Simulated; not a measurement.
Numerical settings for neutral curium, [Rn] 5f7 6d1 7s2. Method: Dirac Kohn-Sham, PBE, spin-unpolarised, spherical densities, finite nucleus; open shells fill j = l - 1/2 first; Fermi nuclear charge, rms radius 5.8153 fm; computed with a radial shooting solver on a logarithmic mesh with Libxc functionals. The defaults (mesh step 0.008 in ln r, mesh end at 40 bohr or more with all orbitals vanishing there, Anderson mixing 0.5 over 9 steps, residual threshold near 1e-9 with the energy settled to 1e-9 hartree or 1e-11 of itself, here a cap of 95 iterations) give E = -31339.511 hartree and 6d3/2 at -2.241 eV in 15 iterations. Run on one thread of a shared host, so times are rough (Arm Neoverse N1): 0.29 s of CPU time, 0.29 s wall, 15 iterations on 2440 mesh points. Changes against that run (0 stands for a change within the tolerance of the run):

| setting | iterations | converged | E (mhartree) | e(6d3/2) (meV) | CPU (s) |
|---|---|---|---|---|---|
| mesh step in ln r 0.005 | 15 | yes | 0 | 0 | 0.45 |
| mesh step in ln r 0.003 | 16 | yes | 0 | 0 | 0.76 |
| mesh step in ln r 0.12 | 4 | no | diverged | - | 0.02 |
| mesh end (bohr) 8 | 15 | yes | +14.5 | +544 | 0.26 |
| mesh end (bohr) 20 | 15 | yes | 0 | +0.0383 | 0.27 |
| residual threshold 1e-16 | 95 | no | 0 | 0 | 0.8 |
| residual threshold 0.001 | 9 | yes | 0 | +3.82 | 0.22 |
| mixing 1 | 13 | yes | 0 | 0 | 0.26 |
| linear mixing, mixing 0.05 | 95 | no | +0.0349 | -13.6 | 1.3 |
| linear mixing, mixing 0.5 | 30 | yes | 0 | 0 | 0.44 |
| mixing history 3 | 19 | yes | 0 | 0 | 0.33 |
| iteration cap 5 | 5 | no | +0.325 | -57.6 | 0.11 |

Settings that end as converged yet miss the energy by more than 1 mhartree: mesh end (bohr) 8 (+0.0145 hartree). A mesh that ends early acts as a hard wall.
